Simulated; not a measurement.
The numbers below are computed, except where a source is named.
Task: All-electron atom: Bh+ in [Rn] 5f14 6d4 7s2. Level of theory: scalar-relativistic Kohn-Sham, PBE, spin-unpolarised, spherical densities, finite nucleus; Fermi nuclear charge, rms radius 5.97 fm (estimated from 0.836 A^(1/3) + 0.57 fm); hard spherical wall at 8 bohr (a radial shooting solver on a logarithmic mesh with Libxc functionals). Some entries of the table are withheld. Estimate them.

orbital  occ.  eigenvalue (eV)  r(max) (bohr)
1s          2        -169873.6            (1)
2s          2        -33826.39        0.03748
2p          6        -26220.38        0.03389
3s          2        -8949.505         0.1077
3p          6        -6904.796         0.1147
3d         10        -5537.964        0.09467
4s          2        -2490.016         0.2386
4p          6        -1826.878         0.2632
4d         10        -1306.061         0.2657
4f         14        -804.0320         0.2251
5s          2        -617.4223         0.4790
5p          6        -400.1311         0.5431
5d         10              (2)         0.6002
6s          2        -107.0709         0.9748
6p          6         -53.1785          1.187
5f         14         -45.8156         0.6858
7s          2         -14.9349          2.358
6d          4         -12.9775          1.632
7p          0          -6.8832          3.289
7d          0          -0.2781          4.976
6f          0           1.8297          4.822

Result: 
(1) 1s r(max) (bohr): 0.005940
(2) 5d eigenvalue (eV): -215.2345

Run time: the run behind this took 0.18 s on one thread (processor not recorded).
